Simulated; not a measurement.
All-electron atom: Tb3+ in [Xe] 4f6 5d2 (not the ground configuration). Method: scalar-relativistic Kohn-Sham, BLYP, spin-polarised, spherical densities, finite nucleus; open shells are filled with parallel spins first (spin-orbit coupling, left out, can overturn this in heavy ions); Fermi nuclear charge, rms radius 5.06 fm; computed with a radial shooting solver on a logarithmic mesh with Libxc functionals.

Normalised radial functions P(r) = r R(r), r in bohr:

r,5s down,5p down
0.002441,0.0931,0.0050
0.002819,0.1027,0.0064
0.003255,0.1128,0.0081
0.003759,0.1231,0.0104
0.004342,0.1335,0.0132
0.005014,0.1437,0.0168
0.005791,0.1531,0.0213
0.006688,0.1613,0.0269
0.007723,0.1675,0.0339
0.00892,0.1709,0.0426
0.0103,0.1704,0.0531
0.0119,0.1649,0.0659
0.01374,0.1531,0.0810
0.01587,0.1339,0.0986
0.01832,0.1063,0.1188
0.02116,0.0695,0.1411
0.02444,0.0237,0.1648
0.02823,-0.0303,0.1887
0.0326,-0.0898,0.2108
0.03765,-0.1506,0.2284
0.04348,-0.2067,0.2377
0.05021,-0.2500,0.2347
0.05799,-0.2712,0.2148
0.06697,-0.2613,0.1741
0.07734,-0.2133,0.1106
0.08932,-0.1251,0.0253
0.1032,-0.0026,-0.0759
0.1191,0.1387,-0.1814
0.1376,0.2733,-0.2739
0.1589,0.3685,-0.3323
0.1835,0.3919,-0.3357
0.2119,0.3212,-0.2699
0.2448,0.1549,-0.1340
0.2827,-0.0794,0.0541
0.3264,-0.3266,0.2575
0.377,-0.5154,0.4260
0.4354,-0.5790,0.5086
0.5028,-0.4788,0.4694
0.5807,-0.2216,0.3010
0.6707,0.1388,0.0298
0.7745,0.5194,-0.2914
0.8945,0.8347,-0.5982
1.033,1.0221,-0.8327
1.193,1.0578,-0.9571
1.378,0.9579,-0.9604
1.591,0.7691,-0.8602
1.838,0.5497,-0.6939
2.122,0.3492,-0.5053
2.451,0.1959,-0.3312
2.831,0.0960,-0.1940
3.269,0.0405,-0.1001
3.775,0.0143,-0.0446
4.36,0.0041,-0.0168
5.035,0.0010,-0.0052
5.815,0.0002,-0.0013
6.716,0.0000,-0.0003

5s down: eigenvalue -82.347 eV, 4 radial nodes at r = 0.0261, 0.103, 0.270, 0.636 bohr, <r> = 1.26 bohr, 90 % of the charge inside 1.81 bohr. 5p down: eigenvalue -57.297 eV, 3 radial nodes at r = 0.0928, 0.272, 0.680 bohr, <r> = 1.45 bohr, 90 % of the charge inside 2.10 bohr.

Run time: the run behind this took 0.2 s (wall time) on one thread (processor not recorded).
